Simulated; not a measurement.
Isolated molecules relaxed with PBE0-D4/def2-TZVP; ΔE leaves out vibrations. CBS: MP2 limit from def2 TZ/QZ plus the TZ coupled-cluster correction, frozen cores. DFT in def2-TZVPP. HSE06 is defined as in plane-wave codes. For Ga, Se outer-core shells are correlated without core-valence functions, which leaves a few kJ/mol of doubt a bond. Scalar relativity is left out up to krypton. Each species was taken in one conformer, which may not be the lowest.

Reaction (redistribution): `CCOB(F)Cl` + `[GaH2][SeH]` → `FB(Cl)[SeH]` + `CC[O][GaH2]`

CCSD(T)/CBS gives +32.8 kcal/mol.

Another level gave +32.6 kcal/mol. Which?
A. CCSD(T)/def2-TZVPP
B. HSE06-D4/def2-TZVPP
C. HF/def2-TZVPP
D. r2SCAN0/def2-TZVPP

A. CCSD(T)/def2-TZVPP 32.6, HSE06-D4 33.7, r2SCAN0 34.9, HF/def2-TZVPP 38.7 kcal/mol.

Largest T1 diagnostic among the species: 0.014.

At CCSD(T), def2-SVP lies +2.0 kcal/mol from the extrapolated value and def2-TZVPP −0.2 kcal/mol. From BLYP to BHLYP (50 % exact exchange), in def2-TZVPP and without D4, ΔE moves by +4.4 kcal/mol.

CCSD(T)/CBS has its own doubt, a few kJ/mol and more with outer-core shells, so smaller differences from it don't rank the levels.

Wall times of runs on species here (5 to 11 atoms): HSE06-D4/def2-TZVPP single point, 2.1 s on 2 threads; CCSD(T)/def2-TZVPP single point (4 runs), 4.8 s to 6.7 min each on 2 to 4 threads, plus one NVIDIA H100 GPU for one of the runs. They ran on AMD EPYC 7B13 or AMD EPYC 7R13 (where recorded). Some hosts and some GPUs were shared with other jobs. The program was a development build.
